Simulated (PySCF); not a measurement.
## Relativistic terms along the 18-electron series

Hartree-Fock calculated with PySCF 2.14 for the closed shells 1s1/2, 2s1/2, 2p1/2, 2p3/2, 3s1/2, 3p1/2, 3p3/2, each ion in its own even-tempered s, p basis with a Gaussian nucleus. DC is four-component Dirac-Coulomb; Gaunt and Breit enter at first order (for levels, after relaxing the spinors in their mean field); X2C-1e keeps the bare 1/r₁₂; QED is absent.

Interval 2p3/2 − 2p1/2 (occupied levels) in eV:

```json
{"ion": "Sc³⁺", "bare X2C-1e": "5.341", "screened X2C-1e": "4.829", "DC": "4.752", "DC+Breit": "4.601", "bare/DC+Breit": "1.161", "screened/DC+Breit": "1.049"}
{"ion": "Ga¹³⁺", "bare X2C-1e": "30.38", "screened X2C-1e": "28.39", "DC": "28.07", "DC+Breit": "27.48", "bare/DC+Breit": "1.105", "screened/DC+Breit": "1.033"}
{"ion": "Nb²³⁺", "bare X2C-1e": "103.6", "screened X2C-1e": "98.44", "DC": "97.65", "DC+Breit": "96.08", "bare/DC+Breit": "1.079", "screened/DC+Breit": "1.025"}
{"ion": "Sn³²⁺", "bare X2C-1e": "247.3", "screened X2C-1e": "236.9", "DC": "235.5", "DC+Breit": "232.3", "bare/DC+Breit": "1.064", "screened/DC+Breit": "1.020"}
{"ion": "Pr⁴¹⁺", "bare X2C-1e": "513.4", "screened X2C-1e": "494.8", "DC": "492.7", "DC+Breit": "486.7", "bare/DC+Breit": "1.055", "screened/DC+Breit": "1.017"}
{"ion": "Er⁵⁰⁺", "bare X2C-1e": "969.2", "screened X2C-1e": "938.0", "DC": "935.5", "DC+Breit": "925.0", "bare/DC+Breit": "1.048", "screened/DC+Breit": "1.014"}
{"ion": "Hg⁶²⁺", "bare X2C-1e": "2044", "screened X2C-1e": "1986", "DC": "1984", "DC+Breit": "1963", "bare/DC+Breit": "1.041", "screened/DC+Breit": "1.011"}
{"ion": "Th⁷²⁺", "bare X2C-1e": "3587", "screened X2C-1e": "3491", "DC": "3494", "DC+Breit": "3458", "bare/DC+Breit": "1.037", "screened/DC+Breit": "1.009"}
{"ion": "Lr⁸⁵⁺", "bare X2C-1e": "7098", "screened X2C-1e": "6915", "DC": "6939", "DC+Breit": "6868", "bare/DC+Breit": "1.033", "screened/DC+Breit": "1.007"}
```

The bare one-electron operator overshoots most at low Z (ratio 1.16 for Sc³⁺, 1.03 for Lr⁸⁵⁺), because the two-electron spin-orbit terms, set mainly by the inner electrons, fall against the nuclear term as σ/Z; here (ratio − 1) × Z is 3.4 for the first ion and 3.4 for the last. From Z = 31 to 103 the DC+Breit interval grows as Z to the power 4.60.

Time and hardware: 9 timed runs behind this took 62 s to 2.6 min of wall time each (median 90 s), on one thread of various Arm Neoverse and Intel Xeon processors. The hosts were shared, so the times are rough.
